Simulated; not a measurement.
Spin states of RuH2, started bent 150. Each multiplicity (1, 3, 5, 7) was relaxed separately from this start (or a copy with other small noise):

```xyz
3

Ru    -0.0203     0.0023    -0.3025
H      1.7214    -0.0338     0.1134
H     -1.7011     0.0315     0.1891
```

Charge 0. Energies are electronic, without zero-point terms. Only these multiplicities were tried. The multiplicity alone is fixed; the spatial state is the one that the search reached.

Results with PBE0/def2-TZVP with def2 ECPs (unrestricted):

| state | ΔE (kcal/mol) | <S²> | point group | bonding | Hessian |
|---|---|---|---|---|---|
| broken-symmetry M_S = 0 state | 8.4 | 0.97 | C2v | same bonds, bent, 97° | minimum |
| triplet | 0.0 | 2.02 | C2v | same bonds, bent, 97° | minimum |
| quintet | 15.8 | 6.01 | C2v | same bonds, bent, 141° | minimum |
| septet | 84.7 | 12.00 | C2v | same bonds, bent, 84° | minimum |

- broken-symmetry M_S = 0 state: distances Ru1–H2 1.564 Å, Ru1–H3 1.564 Å; angles at Ru1 97°.
- triplet: distances Ru1–H2 1.570 Å, Ru1–H3 1.570 Å; angles at Ru1 97°.
- quintet: distances Ru1–H2 1.687 Å, Ru1–H3 1.687 Å; angles at Ru1 141°.
- septet: distances Ru1–H2 1.774 Å, Ru1–H3 1.774 Å; angles at Ru1 84°.

Spin–orbit coupling is left out, which matters for heavy atoms.
broken-symmetry M_S = 0 state: With <S²> = 0.97, this M_S = 0 solution mixes singlet and triplet and is not a pure singlet.
